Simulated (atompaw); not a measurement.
**Hf: PAW (atompaw) pseudisation with PBEsol, scalar-relativistic reference atom.**

```
Element                 : Hf (Z = 72)
Generator               : atompaw 4.2.0.5
Type                    : PAW
Functional              : PBEsol
Relativity              : scalar-relativistic
Frozen core             : [Xe]
Valence charge          : 18
Reference configuration : 4f14 5d2 6s0 6p0 (charge +2)
Partial waves           : 6s (bound, empty): rc 3.00 bohr; 6s channel at -0.9 Ry: rc 2.80 bohr; 6p (bound, empty): rc 3.00 bohr; 6p channel at 0.4 Ry: rc 3.00 bohr; 5d (bound): rc 1.75 bohr; 5d channel at -0.8 Ry: rc 1.75 bohr; 4f (bound): rc 1.40 bohr; 4f channel at 0.65 Ry: rc 1.40 bohr
Local potential         : vpsmatchnc scheme with l = 4 at 1 Ry, radius 2.90 bohr
Core correction         : smooth core density matched at 2.00 bohr
Augmentation charge     : gaussian compensation charge, radius 2.20 bohr; PAW radius 3.00 bohr; waves and projectors: custom rrkj gramschmidtortho
```

What the tests gave:

- Cutoffs needed: 100 Ry and 160 Ry (the cutoffs (Ry, on a coarse ladder) from which the occupation-weighted sum of valence levels, in a spherical-Bessel basis at the reference potential, stays within 10 and 1 mRy of its value at 400 Ry)
- Ghost test: ghost states, extra bound levels that the all-electron valence spectrum of the same l lacks: s at -206.6 eV, p at -15.8 eV; a true bound ghost makes a file unfit for plane-wave use (spherical-Bessel basis up to 400 Ry, 20 bohr box)
- Lowest eigenvalue of the overlap operator: 0.04 (s channel)
- Overlap eigenvalues printed by atompaw (projector basis): 0.02, 0.112, 0.36, 4.24, 5.83, 7.69, 10.3, 192
- Share of each valence orbital outside the PAW sphere: 6s 46 %, 6p 73 %, 5d 15 %, 4f 0 %

Generation and tests took about 6.5 s on one core of a shared server CPU.
